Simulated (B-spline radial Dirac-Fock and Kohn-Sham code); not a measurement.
Np⁺: input and output of one calculation

ΔSCF core binding energies without Breit or QED terms, calculated with a radial atomic solver. Keys: rel is the Hamiltonian (dirac, or spin-free x2c and nr, where L3 and M5 stand for the whole 2p and 3d shells), method is hf or an exchange,correlation pair (spin-unpolarised, also for the hole states), nuc the nuclear model, radius_factor scales its radius, rmax is the box in bohr, h the logarithmic mesh step, order the B-spline order, points the quadrature points per cell, c_factor scales the speed of light, and damp, ndamp, maxit and tol steer the iteration. The run stops when the commutator error falls below 10·tol·max(1, Z/10), or the numerical noise floor, and the energy has settled to about 1e-8 Ha; the virial ratio is −V/T.

Input (task.json):

```json
{"items": [{"Z": 93, "q": 1, "cfg": [[1, 0, 2], [2, 0, 2], [2, 1, 6], [3, 0, 2], [3, 1, 6], [3, 2, 10], [4, 0, 2], [4, 1, 6], [4, 2, 10], [4, 3, 14], [5, 0, 2], [5, 1, 6], [5, 2, 10], [5, 3, 4], [6, 0, 2], [6, 1, 6], [6, 2, 1], [7, 0, 1]], "A": 237, "rrms": 5.7436, "do": "settings", "holes": ["K", "L3", "M5"],
  "settings": [{"rel": "dirac", "method": "pbe,pbe", "nuc": "fermi", "radius_factor": 1.0, "rmax": 45.0, "h": 0.3, "order": 8, "points": 10, "c_factor": 1.0, "maxit": 60, "damp": 0.5, "ndamp": 3, "tol": 1e-08}]}]}
```

Command: `python xray2_run.py task.json out`

Ground-state iterations:

```
iter   energy (Ha)        error
   1   -28850.03918485  3.97e+00
   2   -28855.23893678  4.94e-01
   3   -28859.41555570  1.09e-01
   4   -28859.71534557  4.05e-02
   5   -28859.73960302  2.17e-02
   6   -28859.74758738  4.75e-03
   7   -28859.74785307  3.39e-03
   8   -28859.74812533  5.73e-04
   9   -28859.74813389  6.84e-06
  10   -28859.74813389  7.40e-07
```

The ground state converged in 10 iterations, with total energy -28859.74813 Ha, virial ratio 1.81302 and highest orbital energy -7.66 eV. ΔSCF binding energies: K (1s) 119527.6 eV, L3 (2p3/2) 17624.3 eV, M5 (3d5/2) 3656.5 eV.
